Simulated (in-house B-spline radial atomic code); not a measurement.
A calculation on Db II (Db+) (with a hole in an inner shell): its settings, and results tabulated from the run. Level of theory: Dirac-Hartree-Fock, average of the jj configuration, Fermi nucleus of rms radius 5.95995 fm; calculated with a B-spline radial code for spherical atoms.

In the input, a minus or plus after the letter marks the j = l - 1/2 or j = l + 1/2 subshell.

Command:
```bash
python run_scf.py task.json out
```
Settings (nuclear radius in fm, mass in u):
```
Z                105
configuration    1s2 2s2 2p6 3s2 3p6 3d10 4s2 4p-2 4p+3 4d10 4f14 5s2 5p6 5d10 5f14 6s2 6p6 6d3 7s2
hamiltonian      dirac
method           hf
spin_polarised   False
nucleus          fermi
rms_radius       5.95995
atomic_mass      268.12567
speed_of_light   137.035999084
```

Output (hartree, bohr):
```
 radial grid: 80 intervals, B-splines of order 8, outer radius 60 bohr

 iter        energy (Eh)    residual
    1      -39633.287124    3.06e+00
    2      -39637.534575    2.39e-01
    3      -39637.720736    9.24e-02
    4      -39637.743250    3.84e-02
    5      -39637.746397    7.87e-03
    6      -39637.746694    9.96e-04
    7      -39637.746702    6.11e-05
    8      -39637.746702    4.85e-05
    9      -39637.746702    5.80e-06
   10      -39637.746702    7.01e-07

 total energy                    -39637.74670
 kinetic                           52981.5570
 electron-nucleus                -106375.7154
 electron-electron                 13756.4117

 first-order corrections (not in the total)
   Gaunt                            68.6856
   retardation                      -7.0729
   frequency dependence             -1.8749
   self-energy                      62.0750
   Uehling                         -19.4754
   Wichmann-Kroll                    1.1792
   recoil                            0.0423

 orbital      occ     eigenvalue          <r>       <r^2>       <1/r>       r_max    small
 1s1/2      2.000     -5957.1787    0.0110597 0.000175778     159.106    0.006221  1.75e-01
 2s1/2      2.000     -1183.3476    0.0454543  0.00252621     41.6536     0.03909  4.24e-02
 2p1/2      2.000     -1146.4571    0.0359757   0.0016782     41.7919     0.02659  4.28e-02
 2p3/2      4.000      -867.8447    0.0481146  0.00282736      26.601     0.03735  3.38e-02
 3s1/2      2.000      -315.8229      0.11938   0.0164954     14.8443      0.1115  1.48e-02
 3p1/2      2.000      -298.7440     0.111174   0.0145881     14.7869      0.1022  1.48e-02
 3p3/2      4.000      -231.7709     0.132853   0.0205802     10.7497      0.1232  1.22e-02
 3d3/2      4.000      -205.6413     0.113709   0.0151903     10.6407     0.09373  1.21e-02
 3d5/2      6.000      -193.3802     0.119787   0.0167301     9.95749     0.09906  1.15e-02
 4s1/2      2.000       -89.2969     0.256356   0.0743748     6.35661      0.2467  5.66e-03
 4p1/2      2.000       -81.3667     0.252765   0.0729181     6.25368      0.2417  5.56e-03
 4p3/2      3.000       -62.5636     0.292954   0.0976926     4.89827      0.2803  4.59e-03
 4d3/2      4.000       -49.9223     0.284351   0.0931447     4.73512      0.2663  4.38e-03
 4d5/2      6.000       -46.5390     0.295401    0.100302     4.49279      0.2767  4.15e-03
 4f5/2      6.000       -30.1013     0.275731   0.0878657     4.25975      0.2287  3.79e-03
 4f7/2      8.000       -29.1389     0.280852   0.0910106     4.17027      0.2331  3.70e-03
 5s1/2      2.000       -22.7443     0.516604    0.298469     2.88797      0.4969  2.00e-03
 5p1/2      2.000       -19.2147     0.529097    0.314545     2.78027      0.5045  1.90e-03
 5p3/2      4.000       -14.0784     0.607312    0.414677     2.28775      0.5782  1.56e-03
 5d3/2      4.000        -8.8555     0.654653    0.486424     2.05906      0.6037  1.30e-03
 5d5/2      6.000        -8.0740     0.680924    0.526011     1.96003      0.6265  1.22e-03
 5f5/2      6.000        -1.9721     0.844545    0.840352     1.54426      0.6991  7.98e-04
 5f7/2      8.000        -1.8292     0.866858    0.886927     1.50223      0.7134  7.62e-04
 6s1/2      2.000        -4.1356      1.10721     1.37045     1.23799       1.021  5.31e-04
 6p1/2      2.000        -2.8907      1.20198      1.6244     1.12885       1.087  4.53e-04
 6p3/2      4.000        -1.9189      1.45169     2.37428    0.897005       1.286  3.10e-04
 6d3/2      1.200        -0.6264      2.05838     4.92626    0.625188       1.652  1.49e-04
 6d5/2      1.800        -0.5816      2.18453     5.54218    0.584206       1.752  1.29e-04
 7s1/2      2.000        -0.5882      2.91965     9.58155    0.434007       2.541  7.31e-05
```

Run time, properties included: 2.2 s on 1 thread of Arm Neoverse V1 (shared host).

For the Dirac Hamiltonian the kinetic term is c α·p + (β - 1)c².
